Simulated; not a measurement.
Reactions of FH$_{5}$OSi$_{2}$ (`O[SiH2][SiH2]F`).

Calculated with an electronic-structure code (gas phase, PBE0-D4/def2-TZVP geometries, no zero-point term in ΔE). CCSD(T)/CBS is the MP2 limit (def2-TZVPP, def2-QZVPP) plus CCSD(T) − MP2 in def2-TZVPP, frozen cores. This one scheme is used for every species. Functionals use def2-TZVPP. For As outer-core shells are correlated without core-valence functions, which leaves a few kJ/mol of doubt a bond. Scalar relativity is left out up to krypton. One conformer a species, not always the lowest.

```csv
reaction,ωB97M-V (kJ/mol),B2PLYP (kJ/mol),MP2/CBS(def2) (kJ/mol),ωB97X-V (kJ/mol),CCSD(T)/CBS(def2) (kJ/mol)
`O[SiH2][SiH2]F` + `BCC[SiH2]Cl` → `F[SiH2]C[SiH2]Cl` + `BC[SiH2]O`,-108,-103,-113,-97,-104
`O[SiH2][SiH2]F` + `[AsH3]` → `O[SiH2][AsH2]` + `F[SiH3]`,-44,-43,-54,-38,-44
`O[SiH2][SiH2]F` + `NBO` → `NBO[SiH2]F` + `O[SiH3]`,-134,-135,-139,-127,-132
`O[SiH2][SiH2]F` + `CF` → `FC[SiH2][SiH2]F` + H₂O,97,105,101,99,97
`O[SiH2][SiH2]F` + `[CH3][AlH][OH]` → `[CH3][Al]([OH])[SiH2]O` + `F[SiH3]`,-2,-4,-4,-2,-5
`O[SiH2][SiH2]F` + CH₃OH → `CO[SiH2][SiH2]O` + H–F,41,43,35,42,37
`O[SiH2][SiH2]F` + `[SiH3]P` → `F[SiH2]P[SiH3]` + `O[SiH3]`,-44,-40,-52,-38,-43
`O[SiH2][SiH2]F` + `O[Si](O)(O)S` → `O[SiH2]S[Si](O)(O)O` + `F[SiH3]`,-104,-94,-111,-95,-99
`O[SiH2][SiH2]F` + `CBF` → `CB(F)[SiH2]F` + `O[SiH3]`,13,15,16,15,16
`O[SiH2][SiH2]F` + `C=C[SiH](F)F` → `C=C[SiH2][SiH2]O` + `F[SiH](F)F`,-28,-28,-33,-25,-31
```

Largest T1 diagnostic: 0.013, for `[SiH3]P`.

Wall times of runs on species here (2 to 13 atoms): PBE0-D4/def2-TZVPP single point (27 runs), 0.15 to 6 s each on 2 to 4 threads, plus one NVIDIA H100 GPU for 2 of the runs; PBE0-D4/def2-TZVP vibrational analysis (20 runs), 0.8 s to 8.7 min each on 2 to 4 threads. They ran on various AMD EPYC, Arm Neoverse and Intel Xeon processors (where recorded). Some hosts and some GPUs were shared with other jobs. The program was a development build.
